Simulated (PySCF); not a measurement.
Isomers of C5H16Si3.

All values: PBE0/pcSseg-1 (PySCF) at GFN2-xTB geometries, gas phase, one conformer each.

(1) Rank by HOMO–LUMO gap, highest first.
A. `[CH3:1][CH2:2][CH2:3][Si@H:4]1[SiH2:5][C@@H:6]([CH3:7])[SiH2:8]1` with C1–C2–C3–Si4 62°, C2–C3–Si4–Si5 179°
B. `[CH2:1]=[CH:2][C@H:3]([SiH3:4])[CH2:5][SiH2:6][CH2:7][SiH3:8]` with C1–C2–C3–Si4 -105°, C2–C3–C5–Si6 58°, C3–C5–Si6–C7 175°, C5–Si6–C7–Si8 -61°
C. `[CH2:1]=[C:2]([CH3:3])[SiH2:4][CH2:5][SiH2:6][CH2:7][SiH3:8]` with C1–C2–Si4–C5 -111°, C2–Si4–C5–Si6 177°, Si4–C5–Si6–C7 -172°, C5–Si6–C7–Si8 -55°
D. `[SiH3:1][C:2]([SiH3:3])([SiH3:4])[CH:5]1[CH2:6][CH2:7][CH2:8]1` with C2–C5–C6–C7 137°, C5–C6–C7–C8 -13°, C6–C7–C8–C5 13°, C2–C5–C8–C7 -137°

(2) Rank by the lowest Hirshfeld charge on any atom, lowest value first.
A. `[CH3:1][CH2:2][CH2:3][Si@H:4]1[SiH2:5][C@@H:6]([CH3:7])[SiH2:8]1` with C1–C2–C3–Si4 62°, C2–C3–Si4–Si5 179°
B. `[CH2:1]=[CH:2][C@H:3]([SiH3:4])[CH2:5][SiH2:6][CH2:7][SiH3:8]` with C1–C2–C3–Si4 -105°, C2–C3–C5–Si6 58°, C3–C5–Si6–C7 175°, C5–Si6–C7–Si8 -61°
C. `[SiH3:1][C:2]([SiH3:3])([SiH3:4])[CH:5]1[CH2:6][CH2:7][CH2:8]1` with C2–C5–C6–C7 137°, C5–C6–C7–C8 -13°, C6–C7–C8–C5 13°, C2–C5–C8–C7 -137°

(3) Rank by the highest Hirshfeld charge on any atom, lowest value first.
A. `[CH3:1][CH2:2][CH2:3][Si@H:4]1[SiH2:5][C@@H:6]([CH3:7])[SiH2:8]1` with C1–C2–C3–Si4 62°, C2–C3–Si4–Si5 179°
B. `[SiH3:1][C:2]([SiH3:3])([SiH3:4])[CH:5]1[CH2:6][CH2:7][CH2:8]1` with C2–C5–C6–C7 137°, C5–C6–C7–C8 -13°, C6–C7–C8–C5 13°, C2–C5–C8–C7 -137°
C. `[CH2:1]=[CH:2][C@H:3]([SiH3:4])[CH2:5][SiH2:6][CH2:7][SiH3:8]` with C1–C2–C3–Si4 -105°, C2–C3–C5–Si6 58°, C3–C5–Si6–C7 175°, C5–Si6–C7–Si8 -61°

Answers

(1) D (8.28 eV), C (7.41 eV), B (7.28 eV), A (6.61 eV).

(2) B (-0.246 e), C (-0.218 e), A (-0.191 e).

(3) A (+0.233 e), B (+0.295 e), C (+0.336 e).

All values together:

```json
{"SMILES": "CCC[Si@H]1[SiH2][C@@H](C)[SiH2]1", "μ (D)": "0.79", "HOMO (eV)": "-7.35", "LUMO (eV)": "-0.74", "lowest IAO charge (e)": "-0.616 (C)", "highest IAO charge (e)": "+0.432 (Si)", "lowest Hirshfeld charge (e)": "-0.191 (C)", "highest Hirshfeld charge (e)": "+0.233 (Si)"}
{"SMILES": "C=C[C@H]([SiH3])C[SiH2]C[SiH3]", "μ (D)": "0.84", "HOMO (eV)": "-7.19", "LUMO (eV)": "0.09", "lowest IAO charge (e)": "-0.820 (C)", "highest IAO charge (e)": "+0.744 (Si)", "lowest Hirshfeld charge (e)": "-0.246 (C)", "highest Hirshfeld charge (e)": "+0.336 (Si)"}
{"SMILES": "[SiH3]C([SiH3])([SiH3])C1CCC1", "μ (D)": "0.99", "HOMO (eV)": "-8.00", "LUMO (eV)": "0.28", "lowest IAO charge (e)": "-0.731 (C)", "highest IAO charge (e)": "+0.574 (Si)", "lowest Hirshfeld charge (e)": "-0.218 (C)", "highest Hirshfeld charge (e)": "+0.295 (Si)"}
{"SMILES": "C=C(C)[SiH2]C[SiH2]C[SiH3]", "μ (D)": "0.78", "HOMO (eV)": "-7.46", "LUMO (eV)": "-0.05", "lowest IAO charge (e)": "-0.827 (C)", "highest IAO charge (e)": "+0.766 (Si)", "lowest Hirshfeld charge (e)": "-0.249 (C)", "highest Hirshfeld charge (e)": "+0.337 (Si)"}
```

Conformers: `[CH3:1][CH2:2][CH2:3][Si@H:4]1[SiH2:5][C@@H:6]([CH3:7])[SiH2:8]1` with C1–C2–C3–Si4 62°, C2–C3–Si4–Si5 179°; `[CH2:1]=[CH:2][C@H:3]([SiH3:4])[CH2:5][SiH2:6][CH2:7][SiH3:8]` with C1–C2–C3–Si4 -105°, C2–C3–C5–Si6 58°, C3–C5–Si6–C7 175°, C5–Si6–C7–Si8 -61°; `[SiH3:1][C:2]([SiH3:3])([SiH3:4])[CH:5]1[CH2:6][CH2:7][CH2:8]1` with C2–C5–C6–C7 137°, C5–C6–C7–C8 -13°, C6–C7–C8–C5 13°, C2–C5–C8–C7 -137°; `[CH2:1]=[C:2]([CH3:3])[SiH2:4][CH2:5][SiH2:6][CH2:7][SiH3:8]` with C1–C2–Si4–C5 -111°, C2–Si4–C5–Si6 177°, Si4–C5–Si6–C7 -172°, C5–Si6–C7–Si8 -55°.

Timing: 4 timed runs behind this (PBE0/pcSseg-1 NMR shielding; inputs of 24 atoms) took 62 s to 2 min of wall time each, on one thread of Arm Neoverse N1 or Arm Neoverse V1. The hosts were shared with other jobs.
